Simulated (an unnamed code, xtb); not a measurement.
Reaction R1 + R2 → P1 + P2, each structure at its B3LYP-D3(BJ)/def2-TZVP stationary point, reached from a drawn start (curvature not checked).
P1, H2O (SMILES O) (charge 0, multiplicity 1):
```tsv
atom	x (Å)	y (Å)	z (Å)
O	0.0000	0.0000	0.3896
H	0.0000	0.7650	-0.1949
H	0.0000	-0.7650	-0.1949
```
R1: H2S (SMILES S), charge 0, multiplicity 1.
R2, ClCuH2O (SMILES O.[Cl][Cu]) (charge 0, multiplicity 1):
```xyz
5

Cl    -3.070     0.000     0.000
Cu    -0.980     0.000     0.000
O      0.980     0.000     0.000
H      1.535    -0.216     0.755
H      1.535     0.216    -0.755
```
P2, ClCuH2S (SMILES S.[Cl][Cu]) (charge 0, multiplicity 1):
```xyz
5

Cl    -3.1018    -0.2589    -0.3013
Cu    -1.0001    -0.2339    -0.2723
S      1.2025    -0.2246    -0.2614
H      1.4497     1.1000    -0.2194
H      1.4497    -0.3826     1.0544
```

P less R. No zero-point or thermal terms; no spin–orbit coupling. One arrangement of each flexible species, with no search for the lowest. No counterpoise correction.

Run with the unnamed code (Gaussian basis) for Hartree–Fock, density functionals and correlated methods; xtb for the GFN methods. All values are computed, each at the level named.

**Question.** One of these levels gives 5.51 kcal/mol for the reaction energy. Which one is it?
A) GFN2-xTB
B) B97M-V/def2-TZVPPD
C) BHLYP/def2-TZVPPD
D) BLYP/def2-TZVPPD

**Answer.** A, GFN2-xTB. The others give -6.59 (BLYP/def2-TZVPPD), -5.63 (B97M-V/def2-TZVPPD), -1.73 (BHLYP/def2-TZVPPD)

The unnamed code is a program for electronic structure.
